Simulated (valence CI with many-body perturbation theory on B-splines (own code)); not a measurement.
**E1 transitions of Fr⁵⁺**

Method: relativistic CI+MBPT: four valence electrons over a frozen Dirac-Fock core [Xe] 4f14 5d10, a basis of 11 s, 11 p, 10 d, 8 f, 5 g, 2 h functions for each j, with the one-electron correlation potential Σ1, the two-electron term Σ2, the three-electron term Σ3, Breit, model QED; selected CI, second order for the rest, scaled by the run's own slope (own B-spline code, finite nucleus).

Against measured spectra of neutral and singly charged lanthanides and actinides this method errs by a few hundred cm⁻¹ within a configuration and by up to about 5,000 between configurations. No measured levels were compared; by estimate levels hold to about 250 cm⁻¹ or 0.2 % of their energy and the worst to 1 %, as in measured heavy ions of charge 2 to 7; those with d or f electrons hold less well. The list stops below the first excitations out of the core.

Lines 251 to 300 of 375 in falling wavelength, among levels below 321620 cm⁻¹, chosen from the strongest by gf and those to the six lowest levels. Wavelengths and rates use the calculated energies, so an error of 400 cm⁻¹ moves a line at 1081 Å by 0.43 % and its rate by three times that or more. Electric multipoles are in the length gauge, E1 and E2 with the static RPA response of the core. Weak lines are less certain than strong ones. Lines between different terms over intervals too small for the method are left out, as are lines whose strength nearly cancels. The highest levels of a list are the least certain.

Levels are named by their leading jj configuration (3d3/2^4 stands for four electrons in 3d with j = 3/2), which in mixed levels can hold well under half, so a name can repeat and another be missing. Letters in brackets count levels of one name in rising energy.

```tsv
λ vac (Å)	Upper	Lower	A (s⁻¹)	log gf	Branch %
1081	(5f7/2 6s^2 6p3/2) J=2	(6s 6p1/2^2 6p3/2) J=1	2.64e+06	-2.64	13.8
1078	(5f5/2 6s^2 6p3/2) J=3	(6s 6p1/2^2 6p3/2) J=2	1.01e+06	-2.91	11.6
1059	(6s 6p1/2^2 6d3/2) J=1	(6s 6p1/2 6p3/2^2) J=0	1.39e+06	-3.16	0.1
1055	(6s^2 6p1/2 7p3/2) J=1	(6s^2 6p1/2 6d3/2) J=2	1.59e+07	-2.10	0.5
1048	(6s 6p1/2 6p3/2^2) J=2 [a]	(6s^2 6p3/2^2) J=2	1.49e+07	-1.91	77.5
1047	(6s 6p1/2^2 6d3/2) J=1	(6s^2 6p1/2 6d5/2) J=2	3.99e+06	-2.71	0.3
1045	(6s^2 6p1/2 7p3/2) J=2	(6s^2 6p1/2 6d3/2) J=2	3.03e+08	-0.61	9.5
1030	(6s 6p1/2^2 6d3/2) J=2	(6s^2 6p1/2 6d5/2) J=3	8.62e+06	-2.16	0.7
1028	(6s 6p1/2^2 6d3/2) J=2	(6s^2 6p1/2 6d5/2) J=2	1.71e+05	-3.87	0.0
1014	(6s^2 6p1/2 7p3/2) J=1	(6s 6p1/2 6p3/2^2) J=2 [a]	6.77e+08	-0.50	20.4
1011	(6s 6p1/2^2 6d3/2) J=1	(6s^2 6p1/2 6d3/2) J=1	8.32e+06	-2.42	0.7
1009	(5f7/2 6s^2 6p3/2) J=3	(6s 6p1/2^2 6p3/2) J=2	3.84e+06	-2.39	30.7
1007	(6s^2 6p1/2 6d3/2) J=2	(6s^2 6p3/2^2) J=2	2.07e+06	-2.80	0.7
1004	(6s^2 6p1/2 7p3/2) J=2	(6s 6p1/2 6p3/2^2) J=2 [a]	3.64e+07	-1.56	1.1
1002	(5f5/2 6s^2 6p3/2) J=2	(6s 6p1/2^2 6p3/2) J=2	2.47e+05	-3.73	2.2
998.5	(6s^2 6p1/2 7p1/2) J=1	(6s 6p1/2^2 6p3/2) J=1	9.38e+07	-1.38	4.4
993.4	(6s 6p1/2^2 6d3/2) J=2	(6s^2 6p1/2 6d3/2) J=1	1.16e+08	-1.07	8.9
992.6	(6s^2 6p1/2 6d3/2) J=1	(6s^2 6p3/2^2) J=0	1.94e+07	-2.07	0.1
979.3	(5f5/2 6s 6p1/2^2) J=2	(5f5/2 6s^2 6p1/2) J=2	1.31e+08	-1.03	20.3
973.4	(5f5/2 6s^2 6p3/2) J=1	(6s 6p1/2^2 6p3/2) J=2	4.87e+03	-5.68	0.0
961.5	(5f5/2 6s 6p1/2^2) J=3	(5f5/2 6s^2 6p1/2) J=2	9.81e+07	-1.02	16.8
955.2	(5f5/2 6s 6p1/2^2) J=3	(5f7/2 6s^2 6p1/2) J=4	1.01e+08	-1.01	17.4
954.4	(5f5/2 6s 6p1/2^2) J=2	(5f7/2 6s^2 6p1/2) J=3	6.37e+04	-4.36	0.0
951.1	(6s 6p1/2^2 6p3/2) J=2	(6s^2 6p1/2 6p3/2) J=2	1.45e+08	-1.01	44.5
950.7	(6s 6p1/2 6p3/2^2) J=3	(6s^2 6p3/2^2) J=2	1.04e+08	-1.01	18.9
938.3	(6s^2 6p1/2 7p1/2) J=0	(6s 6p1/2^2 6p3/2) J=1	4.99e+08	-1.18	24.1
937.5	(5f5/2 6s 6p1/2^2) J=3	(5f7/2 6s^2 6p1/2) J=3	8.55e+07	-1.10	14.7
924.9	(5f7/2 6s 6p1/2^2) J=4	(5f7/2 6s^2 6p1/2) J=4	2.44e+08	-0.55	64.9
908.3	(5f7/2 6s 6p1/2^2) J=4	(5f7/2 6s^2 6p1/2) J=3	1.28e+08	-0.85	34.0
903.6	(5f5/2 6s 6p1/2^2) J=2	(5f5/2 6s^2 6p1/2) J=3	4.32e+08	-0.58	66.7
900.6	(6s 6p1/2^2 6p3/2) J=2	(6s^2 6p1/2 6p3/2) J=1	1.80e+08	-0.96	55.1
898.0	(5f7/2 6s^2 6p3/2) J=2	(6s 6p1/2^2 6p3/2) J=2	6.89e+04	-4.38	0.4
897.9	(6s 6p1/2^2 6d3/2) J=2	(6s 6p1/2 6p3/2^2) J=3	2.12e+06	-2.89	0.2
894.5	(6s 6p1/2 6p3/2^2) J=1 [a]	(6s^2 6p3/2^2) J=0	9.85e+07	-1.45	1.2
888.5	(5f5/2 6s 6p1/2^2) J=3	(5f5/2 6s^2 6p1/2) J=3	1.89e+08	-0.81	32.4
865.8	(6s 6p1/2^2 6d3/2) J=1	(6s^2 6p1/2 6d3/2) J=2	4.30e+08	-0.84	35.4
862.9	(6s^2 6p1/2 6d3/2) J=1	(6s^2 6p3/2^2) J=2	1.00e+07	-2.47	0.0
862.2	(5f7/2 6s 6p1/2^2) J=4	(5f5/2 6s^2 6p1/2) J=3	5.00e+04	-4.30	0.0
852.7	(6s 6p1/2^2 6d3/2) J=2	(6s^2 6p1/2 6d3/2) J=2	2.67e+08	-0.84	20.3
845.5	(6s^2 6p1/2 7p3/2) J=1	(6s 6p1/2^2 6p3/2) J=1	6.42e+07	-1.69	1.9
844.3	(6s^2 6p1/2 7s) J=1	(6s^2 6p3/2^2) J=0	8.37e+06	-2.57	0.1
840.6	(6s^2 6p1/2 7p1/2) J=1	(6s 6p1/2^2 6p3/2) J=2	7.63e+06	-2.62	0.4
838.5	(6s^2 6p1/2 7p3/2) J=2	(6s 6p1/2^2 6p3/2) J=1	1.14e+06	-3.22	0.0
838.2	(6s^2 6p1/2 6d5/2) J=2	(6s^2 6p3/2^2) J=2	5.97e+06	-2.50	0.0
838.0	(6s 6p1/2^2 6d3/2) J=1	(6s 6p1/2 6p3/2^2) J=2 [a]	3.79e+03	-5.92	0.0
837.2	(6s^2 6p1/2 6d5/2) J=3	(6s^2 6p3/2^2) J=2	8.40e+07	-1.21	1.1
825.8	(6s 6p1/2^2 6d3/2) J=2	(6s 6p1/2 6p3/2^2) J=2 [a]	8.61e+06	-2.36	0.7
806.8	(6s 6p1/2^2 6p3/2) J=1	(6s^2 6p1/2 6p3/2) J=2	6.28e+08	-0.74	19.0
803.2	(6s 6p1/2 6p3/2^2) J=1 [b]	(6s^2 6p3/2^2) J=0	1.30e+08	-1.42	0.6
787.8	(6s 6p1/2 6p3/2^2) J=1 [a]	(6s^2 6p3/2^2) J=2	2.34e+08	-1.18	2.9
```

How does gf follow from A for the line at 1047 Å?

gf = 1.4992 × (2J+1)_upper × A / σ², with σ = 95491 cm⁻¹ and 2J+1 = 3: gf = 0.00197.

Time and hardware: the calculation behind this needed 4.3 min of wall time on one thread of Intel Xeon at 2.3 GHz. The host was shared, so the time is rough.
